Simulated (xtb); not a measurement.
xtb input (GFN2-xTB):

```bash
xtb mol.xyz --gfn 2 --ohess tight --chrg -1 --uhf 1
```
mol.xyz:
```
3

Sn    -0.03508893    -0.02521336     1.16533624
I      1.03707584    -1.82585356    -0.59220656
I     -1.05082647     1.86392932    -0.52995483
```

Output:

```
-----------------------------------------------------------
     |                   =====================                   |
     |                           x T B                           |
     |                   =====================                   |
     |                         S. Grimme                         |
     |          Mulliken Center for Theoretical Chemistry        |
     |                    University of Bonn                     |
      -----------------------------------------------------------

   xtb is free software: you can redistribute it and/or modify it under
   the terms of the GNU Lesser General Public License as published by
   the Free Software Foundation, either version 3 of the License, or
   (at your option) any later version.

   xtb is distributed in the hope that it will be useful,
   but WITHOUT ANY WARRANTY; without even the implied warranty of
   MERCHANTABILITY or FITNESS FOR A PARTICULAR PURPOSE.  See the
   GNU Lesser General Public License for more details.

   Cite this work as:
   * C. Bannwarth, E. Caldeweyher, S. Ehlert, A. Hansen, P. Pracht,
     J. Seibert, S. Spicher, S. Grimme, WIREs Comput. Mol. Sci., 2020, 11,
     e01493. DOI: 10.1002/wcms.1493

   for GFN2-xTB:
   * C. Bannwarth, S. Ehlert and S. Grimme., J. Chem. Theory Comput., 2019,
     15, 1652-1671. DOI: 10.1021/acs.jctc.8b01176
   for GFN1-xTB:
   * S. Grimme, C. Bannwarth, P. Shushkov, J. Chem. Theory Comput., 2017,
     13, 1989-2009. DOI: 10.1021/acs.jctc.7b00118
   for GFN0-xTB:
   * P. Pracht, E. Caldeweyher, S. Ehlert, S. Grimme, ChemRxiv, 2019, preprint.
     DOI: 10.26434/chemrxiv.8326202.v1
   for GFN-FF:
   * S. Spicher and S. Grimme, Angew. Chem. Int. Ed., 2020, 59, 15665-15673.
     DOI: 10.1002/anie.202004239

   for ALPB and GBSA implicit solvation:
   * S. Ehlert, M. Stahn, S. Spicher, S. Grimme, J. Chem. Theory Comput.,
     2021, 17, 4250-4261. DOI: 10.1021/acs.jctc.1c00471

   for ddCOSMO and CPCM-X implicit solvation:
   * M. Stahn, S. Ehlert, S. Grimme, J. Phys. Chem. A,
     2023, XX, XXXX-XXXX. DOI: 10.1021/acs.jpca.3c04382

   for DFT-D4:
   * E. Caldeweyher, C. Bannwarth and S. Grimme, J. Chem. Phys., 2017,
     147, 034112. DOI: 10.1063/1.4993215
   * E. Caldeweyher, S. Ehlert, A. Hansen, H. Neugebauer, S. Spicher,
     C. Bannwarth and S. Grimme, J. Chem. Phys., 2019, 150, 154122.
     DOI: 10.1063/1.5090222
   * E. Caldeweyher, J.-M. Mewes, S. Ehlert and S. Grimme, Phys. Chem. Chem. Phys.
     2020, 22, 8499-8512. DOI: 10.1039/D0CP00502A

   for sTDA-xTB:
   * S. Grimme and C. Bannwarth, J. Chem. Phys., 2016, 145, 054103.
     DOI: 10.1063/1.4959605

   in the mass-spec context:
   * V. Asgeirsson, C. Bauer and S. Grimme, Chem. Sci., 2017, 8, 4879.
[...]
     2  53 I    0.822 --     1 Sn   0.816
     3  53 I    0.823 --     1 Sn   0.816
 ---------------------------------------------------------------------------

Topologies differ in total number of bonds
Writing topology from bond orders to xtbtopo.mol

molecular dipole:
                 x           y           z       tot (Debye)
 q only:        0.011      -0.038       1.167
   full:       -0.004      -0.063       2.097       5.333
molecular quadrupole (traceless):
                xx          xy          yy          xz          yz          zz
 q only:        3.048      11.739     -11.056       0.172      -0.290       8.008
  q+dip:        5.340      19.350     -17.911       0.289      -0.450      12.571
   full:        3.980      17.670     -17.250       0.212      -0.477      13.270

           -------------------------------------------------
          |                Geometry Summary                 |
           -------------------------------------------------

      molecular mass/u    :      372.5190564
   center of mass at/Å    :       -0.0158559       0.0049635      -0.0117531
  moments of inertia/u·Å² :        0.2573174E+03   0.1271146E+04   0.1528463E+04
rotational constants/cm⁻¹ :        0.6551300E-01   0.1326176E-01   0.1102914E-01

           -------------------------------------------------
          |               Frequency Printout                |
           -------------------------------------------------
 projected vibrational frequencies (cm⁻¹)
eigval :       -0.00    -0.00     0.00     0.00     0.00     0.00
eigval :       47.28   159.74   171.62
 reduced masses (amu)
   1:125.51   2:119.54   3:125.92   4:124.77   5:125.52   6:125.80   7:125.47   8:122.26
   9:122.75
 IR intensities (km·mol⁻¹)
   1:  1.11   2:  2.10   3:  2.81   4:  2.94   5:  1.67   6:  2.61   7:  0.91   8: 15.67
   9:  7.97
 Raman intensities (Ä⁴*amu⁻¹)
   1:  0.00   2:  0.00   3:  0.00   4:  0.00   5:  0.00   6:  0.00   7:  0.00   8:  0.00
   9:  0.00
 output can be read by thermo (or use thermo option).
 writing <g98.out> molden fake output.
 recommended (thermochemical) frequency scaling factor: 1.0
           -------------------------------------------------
          |             Thermodynamic Functions             |
           -------------------------------------------------

c2v symmetry found (for desy threshold:  0.10E+00) used in thermo

          ...................................................
          :                      SETUP                      :
          :.................................................:
          :  # frequencies                           3      :
          :  # imaginary freq.                       0      :
          :  linear?                             false      :
          :  only rotor calc.                    false      :
          :  symmetry                              c2v      :
          :  rotational number                       2      :
          :  scaling factor                  1.0000000      :
          :  rotor cutoff                   50.0000000 cm⁻¹ :
          :  imag. cutoff                  -20.0000000 cm⁻¹ :
          :.................................................:

    mode    ω/cm⁻¹     T·S(HO)/kcal·mol⁻¹    T·S(FR)/kcal·mol⁻¹   T·S(vib)
   ------------------------------------------------------------------------
       1     47.28    -1.46931 ( 44.43%)    -1.07303 ( 55.57%)    -1.24908
       2    159.74    -0.76115 ( 99.05%)    -0.71243 (  0.95%)    -0.76068
       3    171.62    -0.72082 ( 99.28%)    -0.69117 (  0.72%)    -0.72060
Note: The following floating-point exceptions are signalling: IEEE_UNDERFLOW_FLAG IEEE_DENORMAL
normal termination of xtb
   ------------------------------------------------------------------------

   temp. (K)  partition function   enthalpy   heat capacity  entropy
                                   cal/mol     cal/K/mol   cal/K/mol   J/K/mol
 298.15  VIB   16.2                 1301.303      5.186      9.158
         ROT  0.854E+06              888.752      2.981     30.122
         INT  0.138E+08             2190.055      8.166     39.280
         TR   0.696E+28             1481.254      4.968     43.618
         TOT                        3671.3094    13.1346    82.8986   346.8477

       T/K    H(0)-H(T)+PV         H(T)/Eh          T*S/Eh         G(T)/Eh
   ------------------------------------------------------------------------
    298.15    0.585060E-02    0.671321E-02    0.393878E-01   -0.326746E-01
   ------------------------------------------------------------------------

         :::::::::::::::::::::::::::::::::::::::::::::::::::::
         ::                  THERMODYNAMIC                  ::
         :::::::::::::::::::::::::::::::::::::::::::::::::::::
         :: total free energy         -10.125804549766 Eh   ::
         ::.................................................::
         :: total energy              -10.093129967744 Eh   ::
         :: zero point energy           0.000862603904 Eh   ::
         :: G(RRHO) w/o ZPVE           -0.033537185925 Eh   ::
         :: G(RRHO) contrib.           -0.032674582021 Eh   ::
         :::::::::::::::::::::::::::::::::::::::::::::::::::::

optimized geometry written to: xtbopt.xyz

           -------------------------------------------------
          | TOTAL ENERGY              -10.093129967744 Eh   |
          | TOTAL ENTHALPY            -10.086416759879 Eh   |
          | TOTAL FREE ENERGY         -10.125804549766 Eh   |
          | GRADIENT NORM               0.000097891814 Eh/α |
          | HOMO-LUMO GAP               2.173987720336 eV   |
           -------------------------------------------------

------------------------------------------------------------------------
------------------------------------------------------------------------
 total:
 SCF:
 ANC optimizer:
 analytical hessian:
```
